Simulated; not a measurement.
Reactions of C$_{2}$H$_{8}$BNO (`CNB(C)O`).

Program: an electronic-structure code. Geometries: PBE0-D4/def2-TZVP. ΔE: electronic, gas phase. CBS: MP2 limit from def2 TZ/QZ plus the TZ coupled-cluster correction, frozen cores. This one scheme is used for every species. DFT in def2-TZVPP. Each species was taken in one conformer, which may not be the lowest.

| reaction | PBE-D4 (kcal/mol) | MP2/CBS(def2) (kcal/mol) | ωB97X-V (kcal/mol) | CCSD(T)/CBS(def2) (kcal/mol) |
| --- | --- | --- | --- | --- |
| `CNB(C)O` + `FCOC(F)(F)F` → `CB(O)OCF` + `CNC(F)(F)F` | -9.8 | -11.2 | -10.9 | -10.9 |
| `CNB(C)O` + `[OH][Al]([F])[Cl]` → `CB(O)O` + `C[NH][Al]([F])[Cl]` | 6.3 | 7.3 | 6.1 | 6.7 |
| `CNB(C)O` + `O[SiH2]N[SiH2]Cl` → `CN([SiH2]O)[SiH2]Cl` + `CB(N)O` | 1.2 | 0.9 | 1.1 | 1.4 |
| `CNB(C)O` + `N[SiH]1BO1` → `CNB(C)N` + `O[SiH]1BO1` | -0.9 | -1.7 | -1.2 | -1.4 |
| `CNB(C)O` + `CC(F)S` → `CB(O)S` + `CNC(C)F` | 2.0 | 2.5 | 1.6 | 2.6 |
| `CNB(C)O` + `O=CBCl` → `CB(O)C=O` + `CNBCl` | -14.3 | -14.3 | -14.4 | -14.1 |

Largest T1 diagnostic: 0.016, for `O=CBCl`.

Wall-clock times of runs on species here: PBE0-D4/def2-TZVP vibrational analysis (14 runs), 35 s to 4.3 min each. They ran on 2 to 4 threads of various AMD EPYC, Arm Neoverse and Intel Xeon processors (where recorded). Some shared hosts; development build.
